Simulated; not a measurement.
Relaxation path of Al(OiPr)3 (ligands placed rigidly round Al1: T-shaped). Method: PBE0/def2-SVP, restricted as run.

```xyz
34

Al    -0.7307    -0.0667     0.2643
O     -0.7307    -0.0667     1.9228
C     -0.7914    -0.7692     3.1301
C     -0.8261    -2.2733     2.8866
C     -2.0189    -0.3043     3.9141
H      0.1156    -0.5169     3.7022
H     -1.7263    -2.5247     2.3295
H     -0.8143    -2.8190     3.8269
H      0.0352    -2.5598     2.2884
H     -1.9734     0.7721     4.0631
H     -2.9201    -0.5386     3.3521
H     -2.0609    -0.7955     4.8836
O     -0.7307    -0.0667    -1.3942
C     -1.1276     0.5000    -2.6105
C     -2.2026    -0.3800    -3.2460
C      0.0926     0.6364    -3.5212
H     -1.5494     1.4992    -2.4299
H     -1.7966    -1.3663    -3.4586
H     -2.5636     0.0663    -4.1690
H     -3.0344    -0.4905    -2.5533
H      0.8438     1.2545    -3.0352
H      0.5222    -0.3437    -3.7143
H     -0.1902     1.0961    -4.4646
O      0.9238    -0.0667     0.2643
C      2.1370     0.3673    -0.2747
C      3.0925     0.7082     0.8694
C      1.9235     1.5672    -1.1913
H      2.5625    -0.4613    -0.8612
H      2.6697     1.5094     1.4711
H      4.0549     1.0244     0.4766
H      3.2355    -0.1629     1.5044
H      1.2081     1.3027    -1.9653
H      1.5120     2.3907    -0.6110
H      2.8590     1.8783    -1.6490
```
Charge 0, spin multiplicity 1.

Energy above the end point at the optimiser's evaluations (trial steps that it rejected included):

(evaluation, kcal/mol): (1, 77.01); (4, 16.94); (8, 2.33); (11, 1.33); (14, 0.52); (18, 0.12); (21, 0.09); (25, 0.04); (28, 0.02); (31, 0.00); (35, 0.00); (38, 0.00)

Distances along the way (Å):

```json
[
 {"evaluation": "1", "Al1–O24": "1.65", "Al1–O2": "1.66", "Al1–O13": "1.66"},
 {"evaluation": "8", "Al1–O24": "1.70", "Al1–O2": "1.70", "Al1–O13": "1.67"},
 {"evaluation": "15", "Al1–O24": "1.69", "Al1–O2": "1.70", "Al1–O13": "1.69"},
 {"evaluation": "23", "Al1–O24": "1.69", "Al1–O2": "1.69", "Al1–O13": "1.69"},
 {"evaluation": "30", "Al1–O24": "1.69", "Al1–O2": "1.69", "Al1–O13": "1.69"},
 {"evaluation": "38", "Al1–O24": "1.69", "Al1–O2": "1.69", "Al1–O13": "1.69"}
]
```

Outcome: the intended bonds are there, in a shape that is trigonal planar; very flat minimum (lowest mode 19 cm⁻¹; its symmetry is not resolved) (C1). Another start of this set ends 0.79 kcal/mol lower at this level (trigonal planar; that end against this one: another conformation, Al–O–C–C torsions 55/62/63/179° against 54/57/177/178/180°; C1).
